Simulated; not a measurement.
Reactions of boron trichloride.

Isolated molecules relaxed with PBE0-D4/def2-TZVP; ΔE leaves out vibrations. CCSD(T)/CBS adds triple-zeta CCSD(T) − MP2 to the extrapolated MP2 energy (def2 sets, frozen cores). Small cases extrapolate CCSD(T) itself. One conformer a species, not always the lowest.

```
                                              reaction  CCSD(T)/CBS(def2) (eV)
`ClB(Cl)Cl` + `OCC(F)(F)F` → `FC(F)(F)COB(Cl)Cl` + HCl                       ?
                `ClB(Cl)Cl` + `CC` → `CCB(Cl)Cl` + HCl                    0.66
              `ClB(Cl)Cl` + `CCO` → `CCOB(Cl)Cl` + HCl                   -0.69
      `ClB(Cl)Cl` + `O[SiH3]` → `[SiH3]OB(Cl)Cl` + HCl                   -0.62
                      `ClB(Cl)Cl` + H₂ → `ClBCl` + HCl                    0.54
```

Q: Fill in the missing values. (An estimate is asked.)

A: the program gave: `ClB(Cl)Cl` + `OCC(F)(F)F` → `FC(F)(F)COB(Cl)Cl` + HCl: -0.51 eV.

Largest T1 diagnostic: 0.012, for `FC(F)(F)COB(Cl)Cl`.

Extrapolated directly: `ClB(Cl)Cl` + `CC` → `CCB(Cl)Cl` + HCl; `ClB(Cl)Cl` + H₂ → `ClBCl` + HCl.

Wall times of runs on species here: PBE0-D4/def2-TZVP vibrational analysis (11 runs), 0.15 s to 2.4 min each. They ran on 2 to 4 threads of various AMD EPYC and Arm Neoverse processors (where recorded), plus one NVIDIA H100 GPU for one of the runs. Some shared hosts and GPUs; development build.
